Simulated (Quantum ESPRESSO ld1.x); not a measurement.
Question: The radium ion Ra3.625+, configuration [Xe] 4f14 5d10 6s1.375 6p5 (fractional occupations, a model configuration). All-electron calculation, Dirac Kohn-Sham, BLYP, spin-unpolarised, spherical densities, point nucleus; open shells are shared between the two j in proportion to 2j + 1. Program: ld1.x of Quantum ESPRESSO 7.5. Some entries of the table are withheld. Estimate them.

| orbital | occ. | eigenvalue (eV) | <r> (bohr) | <r^2> (bohr^2) |
|---|---|---|---|---|
| 1s1/2 | 2 | -104066 | 0.01455 | 0.0002958 |
| 2s1/2 | 2 | -19132.1 | 0.06041 | (1) |
| 2p1/2 | 2 | -18419.2 | 0.04920 | 0.003055 |
| 2p3/2 | 4 | -15341.7 | 0.05890 | 0.004226 |
| 3s1/2 | 2 | -4769.72 | 0.1571 | (2) |
| 3p1/2 | 2 | -4447.02 | 0.1480 | 0.02565 |
| 3p3/2 | 4 | -3746.47 | 0.1655 | 0.03185 |
| 3d3/2 | 4 | -3228.63 | 0.1431 | 0.02404 |
| 3d5/2 | 6 | -3083.43 | 0.1484 | 0.02570 |
| 4s1/2 | 2 | -1194.97 | 0.3436 | (3) |
| 4p1/2 | 2 | -1051.84 | 0.3429 | 0.1340 |
| 4p3/2 | 4 | -873.452 | 0.3786 | 0.1629 |
| 4d3/2 | 4 | -643.501 | 0.3779 | 0.1647 |
| 4d5/2 | 6 | -610.386 | 0.3888 | 0.1742 |
| 4f5/2 | 6 | -309.357 | 0.3850 | 0.1748 |
| 4f7/2 | 8 | -301.123 | 0.3906 | 0.1798 |
| 5s1/2 | 2 | -274.706 | 0.7316 | 0.5987 |
| 5p1/2 | 2 | -221.488 | 0.7673 | (4) |
| 5p3/2 | 4 | -182.217 | 0.8482 | (5) |
| 5d3/2 | 4 | -105.073 | 0.9745 | 1.080 |
| 5d5/2 | 6 | -99.4640 | 1.005 | 1.148 |
| 6s1/2 | 1.375 | -65.8376 | (6) | 2.954 |
| 6p1/2 | 1.66667 | -50.9178 | 1.816 | (7) |
| 6p3/2 | 3.33333 | -44.2900 | 2.013 | (8) |

Answer: 
(1) 2s1/2 <r^2> (bohr^2): 0.004392
(2) 3s1/2 <r^2> (bohr^2): 0.02841
(3) 4s1/2 <r^2> (bohr^2): 0.1334
(4) 5p1/2 <r^2> (bohr^2): 0.6615
(5) 5p3/2 <r^2> (bohr^2): 0.8080
(6) 6s1/2 <r> (bohr): 1.628
(7) 6p1/2 <r^2> (bohr^2): 3.685
(8) 6p3/2 <r^2> (bohr^2): 4.523

The calculation behind this took 0.75 s (wall time) on one thread (processor not recorded).
